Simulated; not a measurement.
Lr, 103 electrons, occupied as [Rn] 5f14 6d2 7s1 (not the ground configuration).

Method: Dirac Kohn-Sham, PBE, spin-unpolarised, spherical densities, finite nucleus; open shells are shared between the two j in proportion to 2j + 1; Fermi nuclear charge, rms radius 5.95 fm (estimated from 0.836 A^(1/3) + 0.57 fm); computed with a radial shooting solver on a logarithmic mesh with Libxc functionals.

Energy parts (eV):
total: -1026586.11
kinetic: 1351042.67
electron-nucleus: -2737851.60
Hartree: 376398.09
exchange-correlation: -16175.27

Orbitals (lengths in bohr, moments of r in powers of bohr; <r^-3> diverges for s and p1/2; r(max) is where P^2 peaks; r(90%) holds 90 % of the orbital's charge):
| orbital | occ. | eigenvalue (eV) | <r^4> | r(90%) | <r^-3> | r(max) |
|---|---|---|---|---|---|---|
| 1s1/2 | 2 | -153250.8 | 1.047e-07 | 0.0215 | - | 0.006496 |
| 2s1/2 | 2 | -29937.76 | 0.00001332 | 0.0753 | - | 0.04045 |
| 2p1/2 | 2 | -29040.25 | 7.271e-06 | 0.0643 | - | 0.02771 |
| 2p3/2 | 4 | -22210.17 | 0.00001720 | 0.0801 | 53710 | 0.03820 |
| 3s1/2 | 2 | -7817.298 | 0.0004737 | 0.183 | - | 0.1151 |
| 3p1/2 | 2 | -7392.848 | 0.0003909 | 0.175 | - | 0.1056 |
| 3p3/2 | 4 | -5773.454 | 0.0007288 | 0.204 | 14020 | 0.1261 |
| 3d3/2 | 4 | -5106.965 | 0.0004474 | 0.181 | 2523 | 0.09607 |
| 3d5/2 | 6 | -4803.445 | 0.0005293 | 0.189 | 1801 | 0.1013 |
| 4s1/2 | 2 | -2115.809 | 0.009119 | 0.381 | - | 0.2550 |
| 4p1/2 | 2 | -1915.130 | 0.008986 | 0.380 | - | 0.2498 |
| 4p3/2 | 4 | -1469.737 | 0.01552 | 0.435 | 3936 | 0.2882 |
| 4d3/2 | 4 | -1154.190 | 0.01527 | 0.435 | 681.2 | 0.2746 |
| 4d5/2 | 6 | -1076.582 | 0.01757 | 0.451 | 470.8 | 0.2850 |
| 4f5/2 | 6 | -660.8269 | 0.01574 | 0.440 | 123.9 | 0.2364 |
| 4f7/2 | 8 | -638.8919 | 0.01682 | 0.447 | 114.0 | 0.2409 |
| 5s1/2 | 2 | -494.0793 | 0.1443 | 0.755 | - | 0.5157 |
| 5p1/2 | 2 | -409.3187 | 0.1640 | 0.781 | - | 0.5244 |
| 5p3/2 | 4 | -291.0485 | 0.2878 | 0.899 | 1037 | 0.5998 |
| 5d3/2 | 4 | -167.2154 | 0.4296 | 0.996 | 155.6 | 0.6308 |
| 5d5/2 | 6 | -149.8999 | 0.5054 | 1.04 | 105.1 | 0.6539 |
| 6s1/2 | 2 | -69.6727 | 3.482 | 1.68 | - | 1.074 |
| 6p1/2 | 2 | -43.8470 | 5.568 | 1.89 | - | 1.157 |
| 6p3/2 | 4 | -25.5804 | 13.06 | 2.34 | 144.4 | 1.382 |
| 5f5/2 | 6 | -12.6003 | 2.994 | 1.55 | 15.78 | 0.7557 |
| 5f7/2 | 8 | -9.9525 | 3.705 | 1.62 | 13.96 | 0.7721 |
| 7s1/2 | 1 | -5.1716 | 321.5 | 5.22 | - | 2.929 |
| 6d3/2 | 0.8 | -1.6722 | 399.2 | 5.33 | 5.983 | 2.035 |
| 6d5/2 | 1.2 | -1.0876 | 808.9 | 6.34 | 3.152 | 2.257 |

The highest occupied level is 6d5/2 at -1.088 eV. The electron density at the nucleus is 1.574e+07 e/bohr^3.

The run behind this took 0.26 s of wall time on one thread (processor not recorded).
